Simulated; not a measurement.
`[F][Zn][N]([SiH3])[SiH3]` + H₂ → `[F][ZnH]` + `[SiH3]N[SiH3]` at 298.15 K and 1 bar (hydrogenolysis of a Zn–N bond).

Program: an electronic-structure code. Geometries: PBE0-D4/def2-TZVP. ΔE: electronic, gas phase. CCSD(T)/CBS is the MP2 limit (def2-TZVPP, def2-QZVPP) plus CCSD(T) − MP2 in def2-TZVPP, frozen cores. This one scheme is used for every species. Scalar relativity is left out up to krypton. Each species was taken in one conformer, which may not be the lowest.

| species | CCSD(T)/CBS energy (Eh) | H − E (kJ/mol) | S (J/(mol·K)) |
| --- | --- | --- | --- |
| `[F][Zn][N]([SiH3])[SiH3]` | -2514.72709 | 179.2 | 402.0 |
| H₂ | -1.17544 | 35.1 | 130.4 |
| `[F][ZnH]` | -1878.79355 | 32.0 | 233.4 |
| `[SiH3]N[SiH3]` | -637.10515 | 192.6 | 335.6 |

H − E and S are ideal-gas, rigid-rotor, harmonic terms from PBE0-D4/def2-TZVP, for one conformer and one mirror image of each species. For small species the MP2-based limit differs from directly extrapolated CCSD(T) by up to some mEh (0.8 for H₂); such offsets cancel only in part. 1 Eh = 2625.50 kJ/mol, R = 8.31446 J/(mol·K).

**Question.** By hand: ΔE, ΔH, ΔS and ΔG.

**Answer.** ΔE = (-1878.79355) + (-637.10515) − (-2514.72709) − (-1.17544) = 0.00383 Eh = 10.1 kJ/mol. Δ(H − E) = 32.0 + 192.6 − 179.2 − 35.1 = 10.3, so ΔH = 20.4 kJ/mol. ΔS = 233.4 + 335.6 − 402.0 − 130.4 = 36.6 J/(mol·K). ΔG = 20.4 − 298.15 × (36.6)/1000 = 9.5 kJ/mol.

**Question.** By hand: the equilibrium constant, and the temperature at which ΔG would vanish if ΔH and ΔS stayed fixed.

**Answer.** log₁₀ K = −ΔG/(RT ln 10) = -1.7. ΔG = 0 at ΔH/ΔS = 557 K.

TΔS isn't small against ΔH here. A doubt of 5 kJ/mol in ΔE shifts log₁₀ K by 0.9 here. Other conformers and mirror images would add mixing entropy, several J/(mol·K) or more a flexible species. Modes under 60 cm⁻¹, often nearly free rotors, make the harmonic entropy too high. These are equilibria of isolated gas molecules and say nothing of rates. Largest T1 diagnostic: 0.018 (customary marks: 0.02 for closed shells, 0.045 for open ones).

Wall times of runs on species here (2 to 11 atoms): PBE0-D4/def2-TZVPP single point (4 runs), 0.05 to 4.3 s each on 2 to 4 threads; CCSD(T)/def2-TZVPP single point (2 runs), 0.1 to 13 s each on 2 threads, plus one NVIDIA H100 GPU for one of the runs; PBE0-D4/def2-TZVP relaxation (4 runs), 0.15 to 63 s each on 2 to 4 threads; PBE0-D4/def2-TZVP vibrational analysis (4 runs), 0.15 s to 2.8 min each on 2 to 4 threads. They ran on AMD EPYC 7R13 or Intel Xeon 6975P-C (where recorded). Some hosts and some GPUs were shared, and the program was a development build.
